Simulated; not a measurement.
Consider the redistribution: `CB(N)O` + `COB(S)Br` → `CB(N)Br` + `COB(O)S`.

Program: an electronic-structure code. Geometries: PBE0-D4/def2-TZVP. ΔE: electronic, gas phase. CCSD(T)/CBS adds triple-zeta CCSD(T) − MP2 to the extrapolated MP2 energy (def2 sets, frozen cores). This one scheme is used for every species. DFT in def2-TZVPP. For Br outer-core shells are correlated without core-valence functions, which leaves a few kJ/mol of doubt a bond. Scalar relativity is left out up to krypton. Each species was taken in one conformer, which may not be the lowest.

Is it downhill or uphill in electronic energy at CCSD(T)/CBS, and by how much? (Estimate.)

The program gave: Downhill: ΔE = -18.3 kJ/mol.

What do these levels give: ωB97M-V, PBE, MP2/def2-TZVPP, CCSD(T)/def2-TZVPP, HF/def2-QZVPP, HF/CBS(def2)? (Best estimate.)

The program gave: ωB97M-V -20.3, PBE -17.2, MP2/def2-TZVPP -18.2, CCSD(T)/def2-TZVPP -19.4, HF/def2-QZVPP -26.0, HF/CBS(def2) -25.9 kJ/mol.

Largest T1 diagnostic among the species: 0.012.

In def2-TZVPP, CCSD(T) changes the Hartree–Fock value by +7.0 kJ/mol (the triples alone add +1.3 kJ/mol) and MP2 changes it by +8.2 kJ/mol.

Wall times of runs on species here (9 to 10 atoms): PBE0-D4/def2-TZVPP single point (4 runs), 1.8 to 4.3 s each; PBE0-D4/def2-TZVP vibrational analysis (3 runs), 79 s to 3 min each. They ran on 2 to 4 threads of AMD EPYC 7B13 or AMD EPYC 7R13 (where recorded). Some hosts were shared, so the times are rough. The program was a development build.
